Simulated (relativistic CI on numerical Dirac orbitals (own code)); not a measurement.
Method of calculation: Dirac-Coulomb-Breit CI, KLI orbitals optimised for each configuration, model QED (radiative potential, 1s self-energy scaled to tabulated hydrogen-like ionisation energies up to Z = 110 and extrapolated), unscaled Slater integrals (own radial code, finite nucleus).

Configurations in the expansion (outside the closed core 1s2): 2s2.2p3, 2s.2p4, 2p5, 2s2.2p2.3s, 2s2.2p2.3p, 2s2.2p2.3d, 2p4.3s, 2s.2p3.3s, 2p4.3p, 2s2.2p2.4s, 2p4.3d, 2s2.2p2.4p, 2s.2p3.3p, 2s2.2p.3s2, 2s2.2p2.4d, 2s2.2p2.4f, 2s.2p3.3d, 2s2.2p.3s.3p, 2s2.2p.3s.3d, 2s2.2p2.5s, 2s2.2p2.5p, 2s2.2p.3p2, 2s2.2p2.5d, 2s2.2p2.5f, 2s2.2p2.5g, 2s2.2p.3p.3d, 2s2.2p.3d2, 2s.2p2.3s2, 2s.2p3.4s, 2s.2p2.3s.3p, 2s.2p3.4p, 2s.2p3.4d, 2s.2p3.4f, 2s.2p2.3s.3d, 2s.2p2.3p2, 2s.2p2.3p.3d. Levels of other configurations are missing.

At this charge energies of transitions that change n are usually good to better than 1 %, and those within a shell (Δn = 0) to a few per cent.

Outline of the computed level scheme of Mc CIX. Lowest level of each configuration: 2s2.2p3 2P°_3/2 at 0.0 eV; 2s.2p4 4P_5/2 at 13590.1 eV; 2s2.2p2.3s 4P_1/2 at 19739.3 eV; 2s2.2p2.3p 2P°_1/2 at 19923.2 eV; 2s2.2p2.3d 2D_3/2 at 23899.5 eV; 2p5 2P°_3/2 at 27554.4 eV; 2s2.2p2.4s 4P_1/2 at 30600.1 eV; 2s2.2p2.4p 2P°_1/2 at 30672.5 eV; 2s2.2p2.4d 2D_3/2 at 32294.3 eV.

Some strong electric-dipole decays among the lowest 31 levels: 2s2.2p2.3d 2D_5/2 → 2s2.2p3 2P°_3/2 (9.2e+15 s⁻¹); 2s2.2p2.4d 2D_5/2 → 2s2.2p3 2P°_3/2 (3.1e+15 s⁻¹); 2s.2p4 2P_3/2 → 2s2.2p3 2P°_3/2 (2.7e+15 s⁻¹); 2p5 2P°_3/2 → 2s.2p4 2P_3/2 (2.6e+15 s⁻¹); 2s2.2p2.3s 4P_1/2 → 2s2.2p3 2P°_3/2 (2.6e+15 s⁻¹); 2s.2p4 2P_1/2 → 2s2.2p3 4S°_3/2 (2.3e+15 s⁻¹); 2s.2p4 2D_3/2 → 2s2.2p3 2D°_5/2 (2.1e+15 s⁻¹); 2s2.2p2.3s 2P_1/2 → 2s2.2p3 4S°_3/2 (2.1e+15 s⁻¹).

LS names give the leading component of a level, which can be under half, so a name can repeat, a term be missing and a line seem to break the LS rules.

The run behind this needed 2.4 s (wall time) on one thread (processor not recorded).
